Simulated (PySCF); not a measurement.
Computed structure and properties of [Ra(NC)3]−

System: [Ra(NC)3]− (singlet); start: template (D3h). Method: PySCF 2.14.0, RKS PBE0, Ra CRENBL with ECP78, N def2-SVP, C def2-SVP; non-relativistic Hamiltonian with scalar-relativistic core potentials where named; density fitting; no spin-orbit coupling.

Input of the relaxation:

```python
mol = gto.M(atom='''
Ra    -0.00000     0.00000    -0.00000
N      2.68769    -0.00001    -0.00000
C      3.86768    -0.00001    -0.00000
N     -1.34384     2.32761    -0.00000
C     -1.93383     3.34952    -0.00000
N     -1.34385    -2.32761     0.00000
C     -1.93385    -3.34951     0.00000''',
    basis={'Ra': 'CRENBL', 'N': 'def2-SVP', 'C': 'def2-SVP'},
    ecp={'Ra': 'CRENBL'},
    charge=-1, spin=0)
mf = dft.RKS(mol, xc='PBE0')
mf.grids.atom_grid = (50, 194)
mf = mf.density_fit()  # fitting sets: Ra AutoAux, N def2-universal-JKFIT, C def2-universal-JKFIT
mf.conv_tol = 1e-08; mf.max_cycle = 55
mf.kernel(dm0)  # dm0: converged density of the start geometry
# quasi-Newton relaxation in Cartesian coordinates to a largest gradient under 0.00045 Eh/bohr, steps kept in the point group
```

Run from Python with OMP_NUM_THREADS=2; the lines above give its settings. Where DIIS fails, smearing, a level shift and second-order steps follow.
It took 12 s on 2 threads of Arm Neoverse V1 (shared host), from the converged density of the start.

Course of the relaxation:

```json
{"step": "0", "energy above end (eV)": "0.0002", "largest force component within the symmetry (eV/Å)": "0.116"}
{"step": "1", "energy above end (eV)": "0.0002", "largest force component within the symmetry (eV/Å)": "0.113"}
{"step": "2", "energy above end (eV)": "0.0000", "largest force component within the symmetry (eV/Å)": "0.003"}
```

Relaxed geometry (D3h):

```xyz
7

Ra    0.0000    0.0000    0.0000
N     2.6884    0.0000    0.0000
C     3.8675    0.0000    0.0000
N    -1.3442    2.3283    0.0000
C    -1.9337    3.3493    0.0000
N    -1.3442   -2.3283    0.0000
C    -1.9337   -3.3493    0.0000
```

```json
{"contact": "Ra1–N2 (NC)", "Å": "2.688"}
{"contact": "Ra1–N4 (NC)", "Å": "2.688"}
{"contact": "Ra1–N6 (NC)", "Å": "2.688"}
```

On the finer grid (75, 302):

The HOMO is -4.01 eV, the LUMO is 1.53 eV and the dipole about the centre of mass is 0.00 D. The set of Mulliken populations of Ra1 outside the core potential is s 2.15, p 6.25, d 0.55. The D3(BJ) dispersion energy (not in the energies) is -0.152 eV.

```tsv
atom	Mulliken (e)	Löwdin (e)	spin (e)
Ra1	1.05	0.65	0.00
N2	-0.41	-0.31	0.00
C3	-0.27	-0.24	0.00
N4	-0.41	-0.31	0.00
C5	-0.27	-0.24	0.00
N6	-0.41	-0.31	0.00
C7	-0.27	-0.24	0.00
```

On the grid (50, 194), as all that follows. Harmonic modes: a minimum within the noise of the softest modes; lowest 21 cm⁻¹ (negative: unstable), highest 2188 cm⁻¹, zero-point energy 0.487 eV.

Taking off one NC (charge -1, singlet; the rest: singlet) in vacuum, both parts rigid, costs 3.43 eV; the small basis without counterpoise inflates it.

Rigid scan of NC along the line from its metal:

distance to N2 (Å), energy (eV) and a bar:
```
     2.39      0.382 #######
     2.49      0.150 ###
     2.59      0.033 #
     2.69      0.000 
     2.79      0.025 
     2.89      0.091 ##
     3.09      0.291 ######
     3.39      0.650 ############
     3.79      1.103 #####################
     4.29      1.560 ##############################
```

One start shape was tried, so this needn't be the lowest isomer.
